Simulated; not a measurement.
# Competing steps

Reactants: CH₅AlClN ([CH3][Al]([NH2])[Cl]) (brackets give SMILES or just the links). Saddle points were found for several chosen steps; others may exist. Gas-phase electronic energies, without zero-point energy, by CCSD(T) at an estimated basis limit (MP2 extrapolated from triple and quadruple zeta, plus CCSD(T) − MP2 in triple zeta); the program, def2-TZVPP and QZVPP, frozen cores, on PBE0-D4/def2-TZVP structures. Extrapolation: Hartree–Fock as exp(−7.88 √X), correlation as X^−2.97. No counterpoise correction.

Problem. Rank the steps by the energy of their saddle points, lowest first, and give each saddle's height above the lowest. (To be estimated.)
A. 1,2-elimination, to AlNHCl ([NH][Al][Cl]) + CH₄ (breaks or loosens Al–C, H–N; forms C–H)
B. 1,2-elimination, to CH₂AlCl ([CH2][Al][Cl]) + NH₃, still joined by a dative Al–N bond (breaks or loosens Al–N, C–H; forms H–N)

Solution. The calculation gives: B (0.000 eV), A (0.100 eV). Heights count from the lowest.

The lowest of these saddles lies at 3.260 eV relative to the reactant.

Problem. Does the lowest of these saddles lead to the lowest end structure (the products still in contact)? (Judge from chemistry; the calculation decides.)

Solution. Computed: Yes. Relative to the reactant, the ends lie at 2.511 (CH₂AlCl ([CH2][Al][Cl]) + NH₃); 2.947 (AlNHCl ([NH][Al][Cl]) + CH₄) eV.

No T1 diagnostic of these runs exceeds 0.017.

For scale, one of the runs: CCSD(T)/def2-TZVPP, 216 basis functions, launched by `dft run in.yaml --threads 4 --pin off --events-out ev --progress --plain --max-ram 9574MiB`. Time: 47 s of wall clock on 4 CPU threads of an Arm Neoverse V1; the host was shared. Peak host memory: 3 GiB.
